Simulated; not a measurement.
Reactions of BF2H, SMILES `FBF`.

Computed with an electronic-structure code on PBE0-D4/def2-TZVP structures; ΔE is electronic, products minus reactants. CBS: MP2 limit from def2 TZ/QZ plus the TZ coupled-cluster correction, frozen cores. This one scheme is used for every species. Functionals use def2-TZVPP. Elements past krypton have def2 core potentials. For Br, Cd, Ge, Se, Sn outer-core shells are correlated without core-valence functions, which leaves a few kJ/mol of doubt a bond. Scalar relativity is left out up to krypton. One conformer a species, not always the lowest.

```
                                                         reaction  ωB97M-V (kJ/mol)  r2SCAN-D4 (kJ/mol)  ωB97X-V (kJ/mol)  CCSD(T)/CBS(def2) (kJ/mol)
                               `FBF` + `C[SeH]` → `C[Se]BF` + H–F                92                  87                92                          81
                    `FBF` + `CB(N)[SiH3]` → `FB[SiH3]` + `CB(N)F`                34                  36                32                          37
                  `FBF` + `[OH][Cd][Br]` → `FBBr` + `[OH][Cd][F]`               190                 182               185                         188
`FBF` + `O=C=[N][Al]([Cl])[Cl]` → `O=C=NBF` + `[F][Al]([Cl])[Cl]`                 9                   7                10                           8
                `FBF` + `O=C=[N][SnH3]` → `O=C=NBF` + `[F][SnH3]`                37                  30                36                          42
                    `FBF` + `FB(F)C1CO1` → `FB(F)B(F)F` + `C1CO1`                42                  43                38                          41
                                    `FBF` + `CCO` → `CCOBF` + H–F                 8                   9                 9                           3
              `FBF` + `NCC[CH2][AlH2]` → `FBC[CH2][AlH2]` + `NCF`               162                 159               159                         168
             `FBF` + `[NH2][GeH2][OH]` → `[NH2][GeH2][O]BF` + H–F                -4                  -1                -3                          -7
                                `FBF` + `C#CC` → `C#CB(F)F` + CH₄               -62                 -67               -59                         -63
```

Largest T1 diagnostic: 0.017, for `[OH][Cd][F]`.

Wall-clock times of runs on species here (2 to 15 atoms): PBE0-D4/def2-TZVPP single point (28 runs), 0.15 to 5 s each; B97M-V/def2-TZVPP single point (25 runs), 0.45 to 17 s each; PBE0-D4/def2-TZVP relaxation (28 runs), 0.76 to 57 s each; PBE0-D4/def2-TZVP vibrational analysis (25 runs), 1.2 s to 3.9 min each. They ran on 2 to 4 threads of various AMD EPYC, Arm Neoverse and Intel Xeon processors (where recorded). Some hosts were shared, so the times are rough. The program was a development build.
